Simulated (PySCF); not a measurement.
Ranking problems on computed properties.

Each SMILES stands for a single optimised conformer of the isolated species (atoms past krypton carry core potentials, spin–orbit coupling is left out); the electronic structure was computed with PySCF and density fitting.

Dipoles, sizes and rotational constants follow the conformer. The torsions of the flexible species, by atom-mapped SMILES:
- `[F:1][C:2]([F:3])([F:4])[c:5]1[cH:6][cH:7][n:8][n:9][n:10]1`: F1–C2–C5–C6 -119°
- `[CH3:1][C:2]#[N+:3][BH2-:4][PH2:5]`: H–P5–B4–N3 47°, H–P5–B4–N3 -48°
- `[CH3:1]/[N:2]=[CH:3]\[CH2:4][AsH2:5]`: N2–C3–C4–As5 94°, H–As5–C4–C3 44°, H–As5–C4–C3 -48°

Question: Rank by smallest rotational constant, lowest first (PBE0-D3(BJ)/def2-SVP).
A. `CC#[N+][BH2-]P`
B. `[SiH3]N1C=NC=C1Cl`
C. `C/N=C\C[AsH2]`
D. `FC(F)(F)c1ccnnn1`

Answer: D (0.852 GHz), B (1.048 GHz), C (1.292 GHz), A (1.375 GHz).

Question: Rank by lowest triplet excitation (Tamm–Dancoff), lowest first (TDA CAM-B3LYP/def2-SVPD at PBE0-D3(BJ)/def2-SVP geometries).
A. `[SiH3]N1C=NC=C1Cl`
B. `P[BH2-][N+]#CC`
C. `FC(F)(F)C1=NN=NC=C1`
D. `C[N]1(C)CC[N](C)(C)->[Zr]<-1([F])([F])([F])[F]`

Answer: C (2.69 eV), A (4.21 eV), B (4.37 eV), D (6.97 eV).

Question: Give the two extremes of that set in kJ/mol.

Answer: `FC(F)(F)c1ccnnn1`: 260 kJ/mol; `C[N]1(C)CC[N](C)(C)->[Zr]<-1([F])([F])([F])[F]`: 673 kJ/mol.

Question: Rank by HOMO–LUMO gap, highest first (CAM-B3LYP/def2-SVPD at PBE0-D3(BJ)/def2-SVP geometries).
A. `C[N]1(C)CC[N](C)(C)->[Zr]<-1([F])([F])([F])[F]`
B. `FC(F)(F)c1ccnnn1`
C. `c1ncc(n1[SiH3])Cl`
D. `CC#[N+][BH2-]P`

Answer: A (10.52 eV), C (8.83 eV), B (7.87 eV), D (7.65 eV).

Question: Rank by static isotropic polarisability, lowest first (CAM-B3LYP/def2-SVPD at PBE0-D3(BJ)/def2-SVP geometries).
A. `CC#[N+][BH2-]P`
B. `[SiH3]n1cncc1Cl`
C. `FC(F)(F)c1ccnnn1`
D. `C[N]1(C)CC[N](C)(C)->[Zr]<-1([F])([F])([F])[F]`

Answer: C (65.6 au), A (82.7 au), B (85.5 au), D (122.6 au).

Question: Give the two extremes of that set as polarisability volumes in Å³.

Answer: `FC(F)(F)c1ccnnn1`: 9.72 Å³; `C[N]1(C)CC[N](C)(C)->[Zr]<-1([F])([F])([F])[F]`: 18.17 Å³.

Question: Rank by HOMO energy, highest first (CAM-B3LYP/def2-SVPD at PBE0-D3(BJ)/def2-SVP geometries).
A. `[SiH3]n1cncc1Cl`
B. `FC(F)(F)c1ccnnn1`
C. `CC#[N+][BH2-]P`
D. `C[N]1(C)CC[N](C)(C)->[Zr]<-1([F])([F])([F])[F]`

Answer: C (-7.38 eV), A (-8.04 eV), B (-9.37 eV), D (-9.65 eV).

Question: By how much do the two ends of that ranking differ?

Answer: By 2.27 eV, between `CC#[N+][BH2-]P` and `C[N]1(C)CC[N](C)(C)->[Zr]<-1([F])([F])([F])[F]`.

Question: Rank by lowest singlet excitation, lowest first (TDDFT CAM-B3LYP/def2-SVPD at PBE0-D3(BJ)/def2-SVP geometries).
A. `CC#[N+][BH2-]P`
B. `FC(F)(F)c1ccnnn1`
C. `[SiH3]N1C=NC=C1Cl`
D. `C[N]1(C)CC[N](C)(C)->[Zr]<-1([F])([F])([F])[F]`

Answer: B (3.71 eV), A (4.93 eV), C (6.05 eV), D (7.17 eV).

Question: By how much do the two ends of that ranking differ?

Answer: By 3.46 eV, between `C[N]1(C)CC[N](C)(C)->[Zr]<-1([F])([F])([F])[F]` and `FC(F)(F)c1ccnnn1`.

Wall-clock times: PBE0-D3(BJ)/def2-SVP geometry optimisation (4 runs, 12 to 13 atoms), 16 s to 2.4 min each on one thread; TDDFT CAM-B3LYP/def2-SVPD (4 runs, 12 to 29 atoms), 26 s to 5 min each on 1 to 2 threads. They ran on various Arm Neoverse and Intel Xeon processors (where recorded). The times give a sense of scale, and aren't a controlled comparison. Some hosts were shared, so the times are rough.
